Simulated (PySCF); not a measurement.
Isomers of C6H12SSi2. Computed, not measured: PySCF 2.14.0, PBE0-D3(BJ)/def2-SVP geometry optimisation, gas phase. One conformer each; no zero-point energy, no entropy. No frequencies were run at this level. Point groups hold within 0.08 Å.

Task: Order them by energy at this level, lowest first, and give relative energies in kJ/mol.
A. `[CH2:1]=[C:2]([CH3:3])[Si@@H:4]([C:5]#[C:6][SiH3:7])[S:8][CH3:9]` with C1–C2–Si4–C5 -4°, C2–Si4–S8–C9 -60°
B. `[CH:1]#[C:2][Si@@H:3]([S:4][SiH3:5])[CH:6]1[CH2:7][CH2:8][CH2:9]1` with C2–Si3–S4–Si5 -50°, C2–Si3–C6–C7 172°, Si3–C6–C7–C8 -99°, C6–C7–C8–C9 -16°, C7–C8–C9–C6 16°, Si3–C6–C9–C8 99°

Result: B (0.0), A (35.4).

As drawn, the lower has a four-membered ring, which the higher lacks; the higher has a C=C bond outside aromatic rings, which the lower lacks.

```tsv
SMILES	E (Eh)	E rel (kJ/mol)	dipole (D)	point group	A, B, C (MHz)
C#C[Si@@H](S[SiH3])C1CCC1	-1211.88003	0.0	1.53	C1	1589, 612.9, 477.8
C=C(C)[Si@@H](C#C[SiH3])SC	-1211.86653	35.4	1.83	C1	1309, 509.2, 420.9
```

Task: How do the relative energies change in single points at B3LYP/pcSseg-1 (no added dispersion term) on the same geometries?

Result: 
```
                    SMILES  PBE0-D3(BJ)/def2-SVP (kJ/mol)  B3LYP/pcSseg-1 (kJ/mol)  shift
 C#C[Si@@H](S[SiH3])C1CCC1                            0.0                     10.5  +10.5
C=C(C)[Si@@H](C#C[SiH3])SC                           35.4                      0.0  -35.4
```

Each column counts from its own lowest isomer. C=C(C)[Si@@H](C#C[SiH3])SC becomes the lowest; the largest shift is 35.4 kJ/mol.

Wall time of the runs with 21 atoms in the input: B3LYP/pcSseg-1 NMR shielding (2 runs), 47 to 83 s each; PBE0-D3(BJ)/def2-SVP geometry optimisation (2 runs), 4.9 to 6 min each. They ran on one thread of Arm Neoverse N1 or Arm Neoverse V2. This isn't a like-for-like benchmark. The hosts were shared, so the times are rough.
